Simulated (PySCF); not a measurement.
Isomers of C2H4N2. All species are isolated molecules in the gas phase. One relaxed conformer stands for each flexible species; it need not be the lowest. Strings in code marks are SMILES. Quantity: electronic energy of isomers of C2H4N2 relative to `CNC#N`. Level 1: PBE-D3(BJ)/def2-TZVP // r2SCAN-D4/def2-TZVP (PySCF). Level 2: r2SCAN-D4/def2-TZVP (PySCF).

```json
[
 {"case": "`CN=C=N`", "level 1 (kcal/mol)": "-3.1", "level 2 (kcal/mol)": "-2.7"},
 {"case": "`[H]/N=C\\C=N/[H]` (N–C–C–N torsion 180°)", "level 1 (kcal/mol)": "8.0", "level 2 (kcal/mol)": "withheld"},
 {"case": "`[H]/N=C\\N=C` (C–N–C–N torsion 67°)", "level 1 (kcal/mol)": "9.8", "level 2 (kcal/mol)": "10.9"},
 {"case": "`N=C=CN` (C–C–N–H torsion 124°)", "level 1 (kcal/mol)": "17.3", "level 2 (kcal/mol)": "19.0"},
 {"case": "`NC#CN`", "level 1 (kcal/mol)": "28.7", "level 2 (kcal/mol)": "30.6"}
]
```

Fit level 2 = a + b·x to the 4 complete rows by least squares, with x = level 1 in kcal/mol. Give a, b and the rms residual, and predict the withheld value.

Means of the 4 rows: x̄ = 13.175, ȳ = 14.45 kcal/mol. Σ(x − x̄)² = 534.31 and Σ(x − x̄)(y − ȳ) = 560.6, so b = 1.049 and a = ȳ − b·x̄ = 0.63 kcal/mol. The rms residual is 0.14 kcal/mol. At x = 8 the line gives 9.0 kcal/mol. The run for `[H]/N=C\C=N/[H]` (N–C–C–N torsion 180°) gave 9.0 kcal/mol, so the line is off by 0.0 kcal/mol, within twice the rms residual.

Codes: PySCF.
